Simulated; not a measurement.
Isolated molecules relaxed with PBE0-D4/def2-TZVP; ΔE leaves out vibrations. CCSD(T)/CBS is the MP2 limit (def2-TZVPP, def2-QZVPP) plus CCSD(T) − MP2 in def2-TZVPP, frozen cores. This one scheme is used for every species. Functionals use def2-TZVPP. B3LYP here is the variant with VWN-RPA as its local correlation; programs differ in this. For Br outer-core shells are correlated without core-valence functions, which leaves a few kJ/mol of doubt a bond. Scalar relativity is left out up to krypton. One conformer a species, not always the lowest. Close contacts that the SMILES don't draw, and that count in the energies: Br···B 2.47 Å in `CBCBr`.

Consider the formal exchange of groups at a C–C bond: `CCBr` + `BC` → `CBCBr` + CH₄.

| level | ΔE (kJ/mol) | difference from CCSD(T)/CBS |
| --- | --- | --- |
| PBE-D4 | -69.0 | -6.1 |
| r2SCAN-D4 | -67.7 | -4.8 |
| PBE0-D4 | -65.0 | -2.1 |
| B3LYP-D4 | -61.8 | 1.1 |
| ωB97X-V | -56.7 | 6.2 |
| ωB97M-V | -62.3 | 0.6 |
| B2PLYP | -59.9 | 3.0 |
| PBE | -66.1 | -3.2 |
| r2SCAN | -66.9 | -4.0 |
| PBE0 | -62.5 | 0.4 |
| B3LYP | -57.2 | 5.7 |
| HF/def2-TZVPP | -41.4 | 21.5 |
| MP2/def2-TZVPP | -65.5 | -2.6 |
| SCS-MP2/def2-TZVPP | -59.0 | 3.9 |
| CCSD/def2-TZVPP | -59.3 | 3.6 |
| CCSD(T)/def2-TZVPP | -63.2 | -0.3 |
| HF/def2-QZVPP | -40.9 | 22.0 |
| MP2/def2-QZVPP | -65.2 | -2.3 |
| SCS-MP2/def2-QZVPP | -58.6 | 4.3 |
| HF/CBS(def2) | -40.8 | 22.1 |
| MP2/CBS(def2) | -65.2 | -2.3 |
| CCSD/CBS(def2) | -58.9 | 4.0 |
| CCSD(T)/CBS | -62.9 | 0 |

Largest T1 diagnostic among the species: 0.009.

From PBE to PBE0 (25 % exact exchange), in def2-TZVPP and without D4, ΔE moves by +3.7 kJ/mol. In def2-TZVPP, CCSD(T) changes the Hartree–Fock value by −21.8 kJ/mol (the triples alone add −3.9 kJ/mol) and MP2 changes it by −24.1 kJ/mol. The D4 term adds −4.6 kJ/mol with B3LYP and −2.6 kJ/mol with PBE0; it sums over pairs of atoms, weighted by their polarisabilities, and B3LYP, whose exchange is more repulsive, gets the larger term.

CCSD(T)/CBS has its own doubt, a few kJ/mol and more with outer-core shells, so smaller differences from it don't rank the levels.

Wall-clock times of runs on species here (5 to 10 atoms): PBE-D4/def2-TZVPP single point (4 runs), 0.3 to 2.7 s each on 2 to 4 threads; r2SCAN-D4/def2-TZVPP single point (4 runs), 0.6 to 5.5 s each on 2 to 4 threads; B3LYP-D4/def2-TZVPP single point (4 runs), 0.4 to 4 s each on 2 to 4 threads; wB97M-V/def2-TZVPP single point (4 runs), 0.9 to 12 s each on 2 to 4 threads; CCSD(T)/def2-TZVPP single point (4 runs), 0.55 s to 1.8 min each on 2 to 4 threads; PBE0-D4/def2-TZVP vibrational analysis (3 runs), 1.7 to 60 s each on 2 threads. The processor was Arm Neoverse V1 (where recorded). Some hosts were shared with other jobs. The program was a development build.
